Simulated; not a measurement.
# Nudged elastic band run: CH$_{7}$BrSi

Input:

```yaml
crystal:
  periodic: [false, false, false]
  atoms:
    - { symbol: Si, position_ang: [-0.913369, -0.382877, -0.323382] }
    - { symbol: Br, position_ang: [0.273101, -1.360429, -1.940879] }
    - { symbol: H, position_ang: [-2.138988, -1.228561, -0.111233] }
    - { symbol: H, position_ang: [-1.319791, 0.970708, -0.837739] }
    - { symbol: C, position_ang: [0.122378, -0.267525, 1.213831] }
    - { symbol: H, position_ang: [1.424065, 1.144998, -1.46318] }
    - { symbol: H, position_ang: [1.542557, 1.849867, -1.136419] }
    - { symbol: H, position_ang: [-0.45982, 0.206244, 2.034974] }
    - { symbol: H, position_ang: [0.442468, -1.278466, 1.544547] }
    - { symbol: H, position_ang: [1.027598, 0.346141, 1.019479] }
basis:
  gaussian: { orbitals: def2-SVP }
hamiltonian:
  xc: lda
neb:
  order_check: false
  images: 7
  f_tol: 0.03
  max_iterations: 60
  final_atoms:
    - { symbol: Si, position_ang: [-0.80969946, 0.56437566, -0.20919116] }
    - { symbol: Br, position_ang: [1.7174824, -1.61141382, -1.86144272] }
    - { symbol: H, position_ang: [-1.74328207, -0.45367705, -0.80656761] }
    - { symbol: H, position_ang: [-1.58795715, 1.801732, 0.15510609] }
    - { symbol: C, position_ang: [0.16266976, -0.12313832, 1.22308854] }
    - { symbol: H, position_ang: [1.01379807, -0.3396618, -1.72935323] }
    - { symbol: H, position_ang: [0.14523687, 0.97519843, -1.32319323] }
    - { symbol: H, position_ang: [-0.51642529, -0.50170041, 2.01568281] }
    - { symbol: H, position_ang: [0.79769903, -0.96477722, 0.86923877] }
    - { symbol: H, position_ang: [0.82067685, 0.65316252, 1.66663073] }
  initial_path:
    images:
      - { positions_ang: [[-0.913369, -0.382877, -0.323382], [0.273101, -1.360429, -1.940879], [-2.138988, -1.228561, -0.111233], [-1.319791, 0.970708, -0.837739], [0.122378, -0.267525, 1.213831], [1.424065, 1.144998, -1.46318], [1.542557, 1.849867, -1.136419], [-0.45982, 0.206244, 2.034974], [0.442468, -1.278466, 1.544547], [1.027598, 0.346141, 1.019479]] }
      - { positions_ang: [[-0.87167602, -0.25999591, -0.32446177], [0.32544487, -1.34934494, -2.02117233], [-2.06945156, -1.13602632, -0.14804276], [-1.31993444, 1.05228789, -0.86411463], [0.14175163, -0.22757496, 1.23561857], [1.37734962, 0.95740777, -1.48688992], [1.36604038, 1.62786718, -1.07074401], [-0.4625696, 0.03778101, 2.04509307], [0.58232302, -1.1672004, 1.45766874], [0.93092111, 0.46489869, 1.17704403]] }
      - { positions_ang: [[-0.82998304, -0.13711482, -0.32554153], [0.37778873, -1.33826088, -2.10146567], [-1.99991511, -1.04349165, -0.18485251], [-1.32007789, 1.13386777, -0.89049025], [0.16112527, -0.18762492, 1.25740613], [1.33063423, 0.76981754, -1.51059984], [1.18952375, 1.40586736, -1.00506902], [-0.46531919, -0.13068199, 2.05521215], [0.72217803, -1.05593479, 1.37079049], [0.83424422, 0.58365638, 1.33460905]] }
      - { positions_ang: [[-0.78829006, -0.01423373, -0.3266213], [0.4301326, -1.32717682, -2.181759], [-1.93037867, -0.95095697, -0.22166227], [-1.32022133, 1.21544766, -0.91686588], [0.1804989, -0.14767488, 1.2791937], [1.28391885, 0.5822273, -1.53430975], [1.01300713, 1.18386754, -0.93939402], [-0.46806879, -0.29914498, 2.06533122], [0.86203305, -0.94466919, 1.28391223], [0.73756733, 0.70241406, 1.49217408]] }
      - { positions_ang: [[-0.74659708, 0.10864736, -0.32770106], [0.48247646, -1.31609276, -2.26205234], [-1.86084222, -0.8584223, -0.25847203], [-1.32036477, 1.29702755, -0.94324151], [0.19987253, -0.10772484, 1.30098126], [1.23720346, 0.39463707, -1.55801967], [0.8364905, 0.96186772, -0.87371903], [-0.47081839, -0.46760797, 2.0754503], [1.00188806, -0.83340359, 1.19703398], [0.64089043, 0.82117175, 1.6497391]] }
      - { positions_ang: [[-0.76237267, 0.22257943, -0.29807359], [0.79122795, -1.38992302, -2.16189993], [-1.83145218, -0.75723599, -0.39549592], [-1.38726287, 1.42320366, -0.66865461], [0.19057184, -0.11157821, 1.28150808], [1.18135211, 0.21106235, -1.60085306], [0.6636771, 0.9652004, -0.98608758], [-0.48222011, -0.47613108, 2.06050842], [0.9508408, -0.866247, 1.11508518], [0.68583704, 0.77916944, 1.65396201]] }
      - { positions_ang: [[-0.77814827, 0.33651151, -0.26844611], [1.09997943, -1.46375329, -2.06174753], [-1.80206215, -0.65604967, -0.53251982], [-1.45416096, 1.54937977, -0.39406771], [0.18127115, -0.11543158, 1.2620349], [1.12550076, 0.02748764, -1.64368645], [0.49086369, 0.96853308, -1.09845613], [-0.49362184, -0.48465419, 2.04556655], [0.89979354, -0.8990904, 1.03313637], [0.73078364, 0.73716713, 1.65818492]] }
      - { positions_ang: [[-0.79392387, 0.45044359, -0.23881863], [1.40873091, -1.53758355, -1.96159513], [-1.77267211, -0.55486336, -0.66954371], [-1.52105906, 1.67555589, -0.11948081], [0.17197045, -0.11928495, 1.24256172], [1.06964941, -0.15608708, -1.68651984], [0.31805028, 0.97186576, -1.21082468], [-0.50502356, -0.4931773, 2.03062468], [0.84874629, -0.93193381, 0.95118757], [0.77573025, 0.69516483, 1.66240782]] }
      - { positions_ang: [[-0.80969946, 0.56437566, -0.20919116], [1.7174824, -1.61141382, -1.86144272], [-1.74328207, -0.45367705, -0.80656761], [-1.58795715, 1.801732, 0.15510609], [0.16266976, -0.12313832, 1.22308854], [1.01379807, -0.3396618, -1.72935323], [0.14523687, 0.97519843, -1.32319323], [-0.51642529, -0.50170041, 2.01568281], [0.79769903, -0.96477722, 0.86923877], [0.82067685, 0.65316252, 1.66663073]] }
```

Run as:

```bash
$ dft run input.yaml --threads 2 --pin off --max-ram 3072MiB --backend cpu --events-out ev --progress --plain --runs-dir out
```

Output, in part (warnings, iteration lines, the closing report on the highest movable image, with atoms numbered from 0):

```
NEB end point (image 0): max|allowed force component| = 2.349e-2 eV/Å (the criterion of neb.relax_end_points is 1.000e-2)
NEB end point (image 8): max|allowed force component| = 1.027e-2 eV/Å (the criterion of neb.relax_end_points is 1.000e-2)
NEB iter   1: max|band force component| = 3.387e0 eV/Å  barrier→ = 2.3051 eV  barrier← = 1.7356 eV  Δτ_max = 0.2000 Å  (227 SCF iters)
NEB iter   2: max|band force component| = 9.935e-1 eV/Å  barrier→ = 1.8464 eV  barrier← = 1.2768 eV  Δτ_max = 0.2000 Å  (198 SCF iters)
NEB iter   3: max|band force component| = 4.872e-1 eV/Å  barrier→ = 1.7046 eV  barrier← = 1.1351 eV  CI = image 5  Δτ_max = 0.1486 Å  (189 SCF iters)
NEB iter   4: max|band force component| = 5.858e-1 eV/Å  barrier→ = 1.7558 eV  barrier← = 1.1863 eV  CI = image 5  Δτ_max = 0.0738 Å  (192 SCF iters)
NEB iter   5: max|band force component| = 2.004e-1 eV/Å  barrier→ = 1.7469 eV  barrier← = 1.1774 eV  CI = image 5  Δτ_max = 0.1242 Å  (187 SCF iters)
NEB iter   6: max|band force component| = 2.075e-1 eV/Å  barrier→ = 1.7339 eV  barrier← = 1.1643 eV  CI = image 5  Δτ_max = 0.0622 Å  (186 SCF iters)
NEB iter   7: max|band force component| = 1.047e-1 eV/Å  barrier→ = 1.7284 eV  barrier← = 1.1588 eV  CI = image 5  Δτ_max = 0.0620 Å  (182 SCF iters)
NEB iter   8: max|band force component| = 1.420e-1 eV/Å  barrier→ = 1.7259 eV  barrier← = 1.1564 eV  CI = image 5  Δτ_max = 0.0310 Å  (186 SCF iters)
NEB iter   9: max|band force component| = 9.389e-2 eV/Å  barrier→ = 1.7236 eV  barrier← = 1.1540 eV  CI = image 5  Δτ_max = 0.0310 Å  (186 SCF iters)
NEB iter  10: max|band force component| = 6.685e-2 eV/Å  barrier→ = 1.7222 eV  barrier← = 1.1527 eV  CI = image 5  Δτ_max = 0.0310 Å  (184 SCF iters)
NEB iter  11: max|band force component| = 4.023e-2 eV/Å  barrier→ = 1.7212 eV  barrier← = 1.1516 eV  CI = image 5  Δτ_max = 0.0310 Å  (185 SCF iters)
NEB iter  12: max|band force component| = 5.128e-2 eV/Å  barrier→ = 1.7202 eV  barrier← = 1.1506 eV  CI = image 5  Δτ_max = 0.0309 Å  (185 SCF iters)
NEB iter  13: max|band force component| = 6.139e-2 eV/Å  barrier→ = 1.7192 eV  barrier← = 1.1497 eV  CI = image 5  Δτ_max = 0.0310 Å  (185 SCF iters)
NEB iter  14: max|band force component| = 6.735e-2 eV/Å  barrier→ = 1.7183 eV  barrier← = 1.1488 eV  CI = image 5  Δτ_max = 0.0310 Å  (185 SCF iters)
NEB iter  15: max|band force component| = 6.879e-2 eV/Å  barrier→ = 1.7174 eV  barrier← = 1.1479 eV  CI = image 5  Δτ_max = 0.0620 Å  (186 SCF iters)
NEB iter  16: max|band force component| = 7.215e-2 eV/Å  barrier→ = 1.7156 eV  barrier← = 1.1461 eV  CI = image 5  Δτ_max = 0.1228 Å  (181 SCF iters)
NEB iter  17: max|band force component| = 5.242e-2 eV/Å  barrier→ = 1.7138 eV  barrier← = 1.1443 eV  CI = image 5  Δτ_max = 0.0665 Å  (182 SCF iters)
NEB iter  18: max|band force component| = 6.998e-2 eV/Å  barrier→ = 1.7123 eV  barrier← = 1.1428 eV  CI = image 5  Δτ_max = 0.0335 Å  (181 SCF iters)
NEB iter  19: max|band force component| = 6.121e-2 eV/Å  barrier→ = 1.7108 eV  barrier← = 1.1412 eV  CI = image 5  Δτ_max = 0.0334 Å  (185 SCF iters)
NEB iter  20: max|band force component| = 5.832e-2 eV/Å  barrier→ = 1.7098 eV  barrier← = 1.1402 eV  CI = image 5  Δτ_max = 0.0334 Å  (186 SCF iters)
NEB iter  21: max|band force component| = 5.476e-2 eV/Å  barrier→ = 1.7088 eV  barrier← = 1.1392 eV  CI = image 5  Δτ_max = 0.0334 Å  (187 SCF iters)
NEB iter  22: max|band force component| = 4.344e-2 eV/Å  barrier→ = 1.7079 eV  barrier← = 1.1383 eV  CI = image 5  Δτ_max = 0.0343 Å  (188 SCF iters)
NEB iter  23: max|band force component| = 3.468e-2 eV/Å  barrier→ = 1.7071 eV  barrier← = 1.1375 eV  CI = image 5  Δτ_max = 0.0277 Å  (189 SCF iters)
NEB iter  24: max|band force component| = 2.266e-2 eV/Å  barrier→ = 1.7065 eV  barrier← = 1.1370 eV  CI = image 5  Δτ_max = 0.0252 Å  (188 SCF iters)
NEB iter  25: max|band force component| = 4.847e-2 eV/Å  barrier→ = 1.7061 eV  barrier← = 1.1366 eV  CI = image 5  Δτ_max = 0.0442 Å  (27 SCF iters)
NEB iter  26: max|band force component| = 2.228e-2 eV/Å  barrier→ = 1.7059 eV  barrier← = 1.1364 eV  CI = image 5  Δτ_max = 0.0000 Å  (374 SCF iters)
Total energy: -78921.64912439 eV, -2900.3171103060 hartree
Atom 0 at    -0.624182     0.099923    -0.362857 Å, force    -0.008890    -0.004218    -0.011642 eV/Å
Atom 1 at     1.162313    -1.372254    -1.647299 Å, force     0.009188    -0.001307     0.010555 eV/Å
Atom 2 at    -1.626969    -0.870576    -0.914271 Å, force    -0.002851     0.004703     0.003153 eV/Å
Atom 3 at    -1.420414     1.391208    -0.228553 Å, force     0.000216     0.001414     0.003847 eV/Å
Atom 4 at     0.217663    -0.201869     1.258433 Å, force    -0.003388     0.005411     0.001794 eV/Å
Atom 5 at     0.770217     0.471364    -1.548088 Å, force    -0.005880     0.001602    -0.007468 eV/Å
Atom 6 at     0.319509     1.242199    -1.313084 Å, force     0.003046     0.001116     0.005629 eV/Å
Atom 7 at    -0.441121     0.121941     2.093337 Å, force     0.001591    -0.001693    -0.003335 eV/Å
Atom 8 at     0.487143    -1.272218     1.356665 Å, force     0.002868    -0.003415    -0.000214 eV/Å
Atom 9 at     1.156040     0.390380     1.305717 Å, force     0.004101    -0.003613    -0.002319 eV/Å
Dipole moment:    -0.219183     0.394797     0.385631 e Å
```

The forces met the threshold. The band force fell under the threshold earlier too, but the program's further tests of the path sent the band on. A vibrational analysis at the climbing image gives one clearly imaginary mode, 741i cm⁻¹: a first-order saddle point. The orbitals stay closed-shell, which can raise the energy where a bond breaks towards radicals; this wasn't checked here.

Final band (atoms are numbered from 1 in the order of the input):

| image | path coordinate (Å) | energy (kcal/mol) | Si1–Br2 (Å) | H6–H7 (Å) | Si1–H7 (Å) |
| --- | --- | --- | --- | --- | --- |
| 0 | 0.00 | 0.0 | 2.23 | 0.79 | 3.42 |
| 1 | 0.56 | 0.3 | 2.23 | 0.79 | 3.25 |
| 2 | 1.11 | 2.7 | 2.24 | 0.79 | 2.84 |
| 3 | 1.67 | 11.9 | 2.27 | 0.79 | 2.46 |
| 4 | 2.23 | 27.7 | 2.39 | 0.81 | 2.09 |
| 5 | 2.78 | 39.3 | 2.65 | 0.92 | 1.76 |
| 6 | 3.49 | 20.8 | 3.10 | 1.32 | 1.55 |
| 7 | 4.20 | 13.9 | 3.57 | 1.57 | 1.52 |
| 8 | 4.91 | 13.1 | 3.72 | 1.63 | 1.52 |

The run took 86 s on 2 threads of Intel(R) Xeon(R) 6975P-C (Granite Rapids), with other jobs on the host, peak memory 0.16 GiB.
